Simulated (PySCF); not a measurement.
Predicted microwave data (PySCF, PBE0-D3(BJ)/def2-SVP geometry optimisation, gas phase) for one isomer of C3H8AlNO:

```
Rotational constants : A = 4420, B = 2254, C = 1558 MHz
Dipole components    : |μa| = 4.27 D, |μb| = 4.10 D, |μc| = 0.00 D
Inertial defect      : -14.22 u·Å²
κ                    : -0.51
```

Task: Which structure is it? (One computed conformer of each.)
A. `[CH3:1][C:2]#[N+:3][AlH2-:4][O:5][CH3:6]` with N3–Al4–O5–C6 -86°
B. `[OH:1][CH2:2][CH2:3][C:4]#[N+:5][AlH3-:6]` with H–O1–C2–C3 -85°, O1–C2–C3–C4 57°
C. `[C]1(=N\[H])/[AlH2-][O+](C)C1`

Result: C. It is [H]/N=[C]1\C[O+](C)[AlH2-]1, an asymmetric top, point group Cs. The candidates at the same level (rigid rotor, commonest isotopes):

| SMILES | A (MHz) | B (MHz) | C (MHz) | μa (D) | μb (D) | μc (D) | Δ (u·Å²) | point group | rotor |
| --- | --- | --- | --- | --- | --- | --- | --- | --- | --- |
| OCCC#[N+][AlH3-] | 4979 | 1517 | 1236 | 5.68 | 2.99 | 0.85 | -25.69 | C1 | asymmetric top |
| [H]/N=[C]1\C[O+](C)[AlH2-]1 | 4420 | 2254 | 1558 | 4.27 | 4.10 | 0.00 | -14.22 | Cs | asymmetric top |
| CC#[N+][AlH2-][O]C | 5346 | 1207 | 1029 | 7.87 | 3.14 | 0.50 | -22.35 | C1 | near-prolate asymmetric top |

`OCCC#[N+][AlH3-]` has B 33 % too low; `CC#[N+][AlH2-][O]C` has B 46 % too low. In the right answer the mirror of this Cs structure is the ab plane, so μc vanishes by symmetry (the 0.01 D computed is a residue). No structure here is proved a minimum.

Timing: 3 timed runs behind this (PBE0-D3(BJ)/def2-SVP geometry optimisation; inputs of 14 atoms) took 78 s to 3.8 min of wall time each, on one thread of Arm Neoverse V1 or Arm Neoverse V2 (where recorded). Some hosts were shared with other jobs.
